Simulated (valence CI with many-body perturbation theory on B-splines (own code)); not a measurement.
**E1 transitions of Cn¹⁰⁷⁺**

Computed by relativistic CI+MBPT: three valence electrons over a frozen Dirac-Fock core [He], a basis of 11 s, 11 p, 9 d, 7 f, 5 g, 2 h, 1 i functions for each j, with the one-electron correlation potential Σ1, the two-electron term Σ2, the three-electron term Σ3, Breit, model QED; selected CI, second order for the rest (own B-spline code, finite nucleus).

No measured spectrum was set against this ion. As an estimate, large intervals hold to a few tenths of a per cent, small ones and those within an open d or f shell to about a per cent. The start configuration was taken from a lighter ion of the sequence.

Lines 151 to 200 of 296 in falling wavelength, among levels below 3289.1 Ry, chosen from the strongest by gf and those to the six lowest levels. Wavelengths and rates use the calculated energies. Electric multipoles are in the length gauge, E1 and E2 with the static RPA response of the core. Weak lines are less certain than strong ones. Lines between different terms over intervals too small for the method are left out, as are lines whose strength nearly cancels.

Levels are named by their leading jj configuration (3d3/2^4 stands for four electrons in 3d with j = 3/2), which in mixed levels can hold well under half, so a name can repeat and another be missing. Letters in brackets count levels of one name in rising energy.

```tsv
λ vac (nm)	Upper	Lower	A (s⁻¹)	log gf	Branch %
0.1035	(2p1/2 2p3/2^2) J=1/2	(2s 2p1/2 2p3/2) J=3/2 [b]	1.28e+15	-0.39	66.4
0.1035	(2s 2p3/2 3s) J=1/2	(2s^2 3s) J=1/2	1.22e+15	-0.41	26.8
0.1035	(2s 2p3/2 3p1/2) J=1/2	(2s^2 3p1/2) J=1/2	6.99e+14	-0.65	20.3
0.1034	(2p1/2 2p3/2 3s) J=3/2 [a]	(2s 2p1/2 3s) J=1/2 [a]	7.75e+14	-0.30	34.1
0.1034	(2s 2p3/2 3p1/2) J=3/2 [b]	(2s^2 3p1/2) J=1/2	7.34e+14	-0.33	27.4
0.1034	(2p1/2 2p3/2 3s) J=3/2 [b]	(2s 2p1/2 3s) J=3/2	2.60e+14	-0.78	6.9
0.1033	(2s 2p3/2 3s) J=3/2 [b]	(2s^2 3s) J=1/2	1.17e+15	-0.13	42.9
0.1033	(2p1/2 2p3/2^2) J=3/2	(2s 2p1/2 2p3/2) J=5/2	9.76e+13	-1.20	5.2
0.1033	(2s 2p3/2^2) J=1/2	(2s^2 2p3/2) J=3/2	9.61e+14	-0.51	97.7
0.1033	(2s 2p3/2^2) J=3/2	(2s^2 2p3/2) J=3/2	1.88e+15	0.08	98.3
0.1032	(2p1/2 2p3/2^2) J=5/2	(2s 2p1/2 2p3/2) J=5/2	8.85e+14	-0.07	47.8
0.1030	(2p1/2 2p3/2^2) J=3/2	(2s 2p1/2 2p3/2) J=3/2 [a]	9.19e+14	-0.23	48.7
0.1030	(2p1/2 2p3/2^2) J=5/2	(2s 2p1/2 2p3/2) J=3/2 [a]	2.60e+13	-1.61	1.4
0.1023	(2p3/2^3) J=3/2	(2s 2p3/2^2) J=5/2	4.93e+14	-0.51	17.4
0.06447	(2s^2 3p1/2) J=1/2	(2s 2p1/2 2p3/2) J=3/2 [b]	5.31e+13	-2.18	33.4
0.06398	(2s 2p1/2 3s) J=1/2 [a]	(2s 2p1/2 2p3/2) J=3/2 [b]	1.29e+14	-1.80	5.2
0.06388	(2s 2p1/2 3s) J=3/2	(2s 2p1/2 2p3/2) J=3/2 [b]	3.54e+14	-1.06	13.2
0.06385	(2p1/2 2p3/2 3s) J=3/2 [b]	(2p1/2 2p3/2^2) J=1/2	7.36e+14	-0.74	19.6
0.06370	(2p1/2^2 3s) J=1/2	(2p1/2^2 2p3/2) J=3/2	2.25e+15	-0.56	99.7
0.06361	(2s 2p1/2 3s) J=1/2 [b]	(2s 2p1/2 2p3/2) J=3/2 [b]	1.34e+15	-0.79	57.9
0.06353	(2p1/2 2p3/2 3s) J=5/2	(2p1/2 2p3/2^2) J=5/2	1.06e+15	-0.41	43.1
0.06352	(2p1/2 2p3/2 3s) J=3/2 [a]	(2p1/2 2p3/2^2) J=3/2	1.03e+15	-0.60	45.2
0.06346	(2p1/2 2p3/2 3s) J=3/2 [b]	(2p1/2 2p3/2^2) J=5/2	1.64e+15	-0.40	43.6
0.06344	(2p1/2 2p3/2 3s) J=1/2	(2p1/2 2p3/2^2) J=3/2	1.80e+15	-0.66	46.2
0.06340	(2s 2p3/2 3s) J=1/2	(2s 2p3/2^2) J=3/2	1.91e+15	-0.64	42.0
0.06338	(2s 2p1/2 3s) J=3/2	(2s 2p1/2 2p3/2) J=5/2	1.73e+15	-0.38	64.5
0.06337	(2s 2p1/2 3s) J=1/2 [a]	(2s 2p1/2 2p3/2) J=3/2 [a]	1.99e+15	-0.62	80.3
0.06332	(2s 2p3/2 3s) J=3/2 [b]	(2s 2p3/2^2) J=3/2	1.01e+15	-0.61	37.2
0.06332	(2s 2p3/2 3s) J=5/2	(2s 2p3/2^2) J=5/2	1.08e+15	-0.41	61.5
0.06330	(2s^2 3s) J=1/2	(2s^2 2p3/2) J=3/2	2.28e+15	-0.56	84.8
0.06327	(2s 2p1/2 3s) J=3/2	(2s 2p1/2 2p3/2) J=3/2 [a]	1.49e+14	-1.45	5.6
0.06310	(2s 2p3/2 3s) J=3/2 [a]	(2s 2p3/2^2) J=5/2	1.51e+15	-0.44	53.9
0.05394	(2s 2p1/2 3d3/2) J=3/2 [a]	(2s 2p1/2 2p3/2) J=3/2 [b]	6.41e+14	-0.95	18.6
0.05387	(2s 2p1/2 3d3/2) J=5/2	(2s 2p1/2 2p3/2) J=3/2 [b]	1.34e+14	-1.46	7.6
0.05383	(2p1/2^2 3d3/2) J=3/2	(2p1/2^2 2p3/2) J=3/2	1.44e+15	-0.60	74.2
0.05382	(2s 2p1/2 3d3/2) J=3/2 [b]	(2s 2p1/2 2p3/2) J=3/2 [b]	3.05e+14	-1.28	2.4
0.05381	(2s 2p1/2 3d3/2) J=1/2	(2s 2p1/2 2p3/2) J=3/2 [b]	4.38e+14	-1.42	3.1
0.05359	(2s 2p1/2 3d3/2) J=3/2 [a]	(2s 2p1/2 2p3/2) J=5/2	2.44e+13	-2.38	0.7
0.05351	(2s 2p1/2 3d3/2) J=5/2	(2s 2p1/2 2p3/2) J=5/2	1.27e+15	-0.48	72.5
0.05351	(2s 2p1/2 3d3/2) J=3/2 [a]	(2s 2p1/2 2p3/2) J=3/2 [a]	7.47e+14	-0.89	21.7
0.05347	(2s 2p1/2 3d3/2) J=3/2 [b]	(2s 2p1/2 2p3/2) J=5/2	3.28e+14	-1.25	2.6
0.05344	(2s 2p1/2 3d3/2) J=5/2	(2s 2p1/2 2p3/2) J=3/2 [a]	7.56e+13	-1.71	4.3
0.05343	(2s^2 3d3/2) J=3/2	(2s^2 2p3/2) J=3/2	1.47e+15	-0.60	12.8
0.05339	(2s 2p1/2 3d3/2) J=3/2 [b]	(2s 2p1/2 2p3/2) J=3/2 [a]	5.63e+14	-1.02	4.4
0.05337	(2s 2p1/2 3d3/2) J=1/2	(2s 2p1/2 2p3/2) J=3/2 [a]	1.94e+14	-1.78	1.4
0.05235	(2s 2p1/2 3d5/2) J=5/2 [a]	(2s 2p1/2 2p3/2) J=3/2 [b]	8.69e+14	-0.67	9.9
0.05225	(2s 2p1/2 3d5/2) J=5/2 [b]	(2s 2p1/2 2p3/2) J=3/2 [b]	6.82e+15	0.22	76.7
0.05224	(2s 2p1/2 3d5/2) J=3/2	(2s 2p1/2 2p3/2) J=1/2	6.51e+15	0.03	72.9
0.05224	(2p1/2^2 3d5/2) J=5/2	(2p1/2^2 2p3/2) J=3/2	8.61e+15	0.33	97.5
0.05223	(2s 2p1/2 3d5/2) J=3/2	(2s 2p1/2 2p3/2) J=3/2 [b]	1.48e+15	-0.62	16.6
```

Timing: the calculation behind this needed 3.2 min of wall time on one thread of Intel Xeon Platinum 8259CL (Skylake/Cascade Lake). The host was shared with other jobs.
